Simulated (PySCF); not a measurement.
A mixed set of molecules.

All values: CAM-B3LYP/def2-SVPD (PySCF) at GFN2-xTB geometries, gas phase, one conformer each. Core orbitals are frozen in the response; Δα² is half the sum of the squared differences of the principal polarisabilities.

Problem. Rank by HOMO energy, lowest first.
A. `C1C[SiH]1C=O`
B. `O[Si@@H]1C=CC1`
C. `C=C[Si@@H](Cl)[SiH2]C=O`
D. `C=Cc1cncn1[SiH3]`
E. `CC1=CO[SiH2]1`

Solution. B (-8.96 eV), C (-8.68 eV), A (-8.48 eV), E (-7.79 eV), D (-7.39 eV).

Problem. Rank by dipole moment, lowest first.
A. `[CH2:1]=[CH:2][Si@@H:3]([Cl:4])[SiH2:5][CH:6]=[O:7]` with C1–C2–Si3–Cl4 -172°, C2–Si3–Si5–C6 68°, Si3–Si5–C6–O7 -6°
B. `[O:1]=[CH:2][SiH:3]1[CH2:4][CH2:5]1` with O1–C2–Si3–C4 -153°
C. `[CH2:1]=[CH:2][c:3]1[cH:4][n:5][cH:6][n:7]1[SiH3:8]` with C1–C2–C3–C4 0°

Solution. A (1.58 D), B (2.77 D), C (3.49 D).

Problem. Rank by HOMO–LUMO gap, lowest first.
A. `C=CC1=CN=CN1[SiH3]`
B. `O[Si@@H]1C=CC1`
C. `C=C[Si@@H](Cl)[SiH2]C=O`
D. `CC1=CO[SiH2]1`
E. `O=C[SiH]1CC1`

Solution. A (7.51 eV), E (7.90 eV), C (8.09 eV), D (8.27 eV), B (9.58 eV).

All values together:

| SMILES | formula | μ (D) | HOMO (eV) | LUMO (eV) | α (Å³) | Δα (Å³) | electrons | α per electron (Å³) |
| --- | --- | --- | --- | --- | --- | --- | --- | --- |
| O[Si@@H]1C=CC1 | C3H6OSi | 1.47 | -8.96 | 0.62 | 9.01 | 2.61 | 46 | 0.196 |
| O=C[SiH]1CC1 | C3H6OSi | 2.77 | -8.48 | -0.58 | 9.99 | 4.88 | 46 | 0.217 |
| CC1=CO[SiH2]1 | C3H6OSi | 1.69 | -7.79 | 0.49 | 9.12 | 2.76 | 46 | 0.198 |
| C=Cc1cncn1[SiH3] | C5H8N2Si | 3.49 | -7.39 | 0.12 | 14.62 | 8.45 | 66 | 0.222 |
| C=C[Si@@H](Cl)[SiH2]C=O | C3H7ClOSi2 | 1.58 | -8.68 | -0.59 | 15.65 | 5.04 | 78 | 0.201 |

Conformers: `[OH:1][Si@@H:2]1[CH:3]=[CH:4][CH2:5]1` with H–O1–Si2–C3 41°; `[O:1]=[CH:2][SiH:3]1[CH2:4][CH2:5]1` with O1–C2–Si3–C4 -153°; `[CH2:1]=[CH:2][c:3]1[cH:4][n:5][cH:6][n:7]1[SiH3:8]` with C1–C2–C3–C4 0°; `[CH2:1]=[CH:2][Si@@H:3]([Cl:4])[SiH2:5][CH:6]=[O:7]` with C1–C2–Si3–Cl4 -172°, C2–Si3–Si5–C6 68°, Si3–Si5–C6–O7 -6°.

Timing: 5 timed runs behind this (TDDFT CAM-B3LYP/def2-SVPD; inputs of 11 to 16 atoms) needed 24 to 88 s of wall time each (median 27 s), on one thread of Arm Neoverse N1 or Arm Neoverse V1. The hosts were shared with other jobs.
